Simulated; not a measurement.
Starting geometry of a relaxation: Ga3O2, start arrangement: planar ring, atoms in the order Ga-O-Ga-O-Ga.

```xyz
5

Ga     1.7598     0.0000     0.0000
O      0.5438     1.6736     0.0000
Ga    -1.4237     1.0344     0.0000
O     -1.4237    -1.0344     0.0000
Ga     0.5438    -1.6736     0.0000
```
Charge 0, spin multiplicity 2.

Calculation: PBE-D3(BJ)/def2-TZVP, unrestricted.

After 17 energy evaluations the energy has fallen by 3.75 eV and the atoms rearrange to a network that is a bent chain Ga–O–Ga–O–Ga. Against the start: No longer counted as bonds: Ga1–Ga5 (2.07 → 6.01 Å). The end point (C2v): very flat minimum (lowest mode 16 cm⁻¹; its symmetry is not resolved).

Final geometry:
```xyz
5

Ga     2.4498     1.9361     0.0000
O      0.7158     1.4186     0.0000
Ga    -0.9532     0.6925     0.0000
O     -1.1281    -1.1191     0.0000
Ga    -1.0844    -2.9281     0.0000
```

At the end point <S²> = 0.75. The multiplicity was held at 2; other spin states were not compared, and one may lie lower. Bonds are judged by distance (1.2 times the sum of covalent radii, 1.32 for bridging hydrogen, 1.5 where pieces are held stiffly; atoms across a flat four-ring of two O, N, S or halogen bridges, and doubly bridged s-block atoms, are not joined).

The first relaxation and Hessian took around 12 core-minutes (rough).
